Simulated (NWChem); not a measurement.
System: AlAsH$_{3}$F$_{3}$; SMILES of its parts [AsH3].[F][Al]([F])[F]

```xyz
8

Al     0.0000     0.0000     1.1478
F     -0.0408     1.6589     1.3885
F      1.4570    -0.7941     1.3885
F     -1.4162    -0.8648     1.3885
As     0.0000     0.0000    -1.4411
H      1.1306     0.6920    -2.1859
H     -1.1646     0.6331    -2.1859
H      0.0340    -1.3251    -2.1859
```
Atoms are numbered in this order, from 1.

Computed with NWChem. All runs use the structure optimised with PBE-D3(BJ)/def2-SVP. Vzz is the largest principal value of the second derivative of the potential at the nucleus (NWChem prints the opposite sign); η is the asymmetry. Non-relativistic.

Problem. Predict the results for Hartree-Fock/def2-TZVP. Quantities: Vzz Al1 (a.u.); η Al1; Vzz As5 (a.u.); η As5.

Solution. The vzz Al1 (a.u.) comes out as 0.729 and the η Al1 comes out as 0.00. The vzz As5 (a.u.) comes out as -2.472 and the η As5 is 0.00.
